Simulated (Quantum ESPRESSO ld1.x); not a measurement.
Species: U I. Configuration: [Rn] 5f3 7s2 7f1 (not the ground configuration).

Method: scalar-relativistic Kohn-Sham, LDA (Slater exchange, Perdew-Wang correlation), spin-polarised, spherical densities, point nucleus; open shells are filled with parallel spins first; computed with ld1.x of Quantum ESPRESSO 7.5.

Energy parts (hartree):
| part | energy |
|---|---|
| total | -27964.963 |
| kinetic | 32924.204 |
| electron-nucleus | -70822.183 |
| Hartree | 10390.877 |
| exchange-correlation | -457.861 |

Orbitals (lengths in bohr, moments of r in powers of bohr; <r^-3> diverges for s and p1/2; r(max) is where P^2 peaks):
| orbital | occ. | eigenvalue (hartree) | <r^-3> | <r^2> | r(max) |
|---|---|---|---|---|---|
| 1s up | 1 | -4264.05 | - | 0.0002615 | 0.0081 |
| 1s down | 1 | -4264.05 | - | 0.0002615 | 0.0081 |
| 2s up | 1 | -797.491 | - | 0.003909 | 0.048 |
| 2s down | 1 | -797.491 | - | 0.003909 | 0.048 |
| 2p up | 3 | -662.387 | 47500 | 0.003498 | 0.041 |
| 2p down | 3 | -662.387 | 47500 | 0.003498 | 0.041 |
| 3s up | 1 | -201.506 | - | 0.02505 | 0.137 |
| 3s down | 1 | -201.497 | - | 0.02505 | 0.137 |
| 3p up | 3 | -164.027 | 11520 | 0.02688 | 0.139 |
| 3p down | 3 | -164.018 | 11520 | 0.02688 | 0.139 |
| 3d up | 5 | -131.581 | 1280 | 0.02237 | 0.114 |
| 3d down | 5 | -131.573 | 1280 | 0.02237 | 0.114 |
| 4s up | 1 | -51.4825 | - | 0.1157 | 0.304 |
| 4s down | 1 | -51.4755 | - | 0.1157 | 0.304 |
| 4p up | 3 | -39.2446 | 3030 | 0.1353 | 0.326 |
| 4p down | 3 | -39.2381 | 3030 | 0.1353 | 0.326 |
| 4d up | 5 | -26.9614 | 306.7 | 0.1476 | 0.329 |
| 4d down | 5 | -26.9544 | 306.7 | 0.1476 | 0.329 |
| 4f up | 7 | -13.9330 | 68.46 | 0.1473 | 0.286 |
| 4f down | 7 | -13.9231 | 68.47 | 0.1473 | 0.286 |
| 5s up | 1 | -11.6406 | - | 0.4970 | 0.630 |
| 5s down | 1 | -11.6078 | - | 0.4959 | 0.630 |
| 5p up | 3 | -7.85245 | 718.5 | 0.6342 | 0.703 |
| 5p down | 3 | -7.80996 | 721.8 | 0.6324 | 0.703 |
| 5d up | 5 | -3.88331 | 58.91 | 0.8884 | 0.801 |
| 5d down | 5 | -3.83047 | 59.28 | 0.8854 | 0.793 |
| 5f up | 3 | -0.37267 | 5.575 | 2.584 | 1.06 |
| 5f down | 0 | -0.31847 | 5.454 | 2.743 | 1.06 |
| 6s up | 1 | -2.01711 | - | 2.394 | 1.35 |
| 6s down | 1 | -1.96004 | - | 2.415 | 1.35 |
| 6p up | 3 | -1.09945 | 118.5 | 3.643 | 1.61 |
| 6p down | 3 | -1.05424 | 115.3 | 3.715 | 1.61 |
| 7s up | 1 | -0.32910 | - | 14.94 | 3.25 |
| 7s down | 1 | -0.31854 | - | 15.38 | 3.31 |
| 7f up | 1 | -0.01420 | 0.008980 | 834.7 | 29.9 |
| 7f down | 0 | -0.01212 | 0.01245 | 818.9 | 30.8 |

The highest occupied level is 7f up at -0.386 eV. The configuration is held as typed, so some empty levels lie below it. Summed over all electrons, <r^2> = 918.4 bohr^2, which gives a Langevin (diamagnetic) susceptibility term of -727 x 10^-6 cm^3/mol.

The calculation behind this needed 1.7 s (wall time) on one thread (processor not recorded).
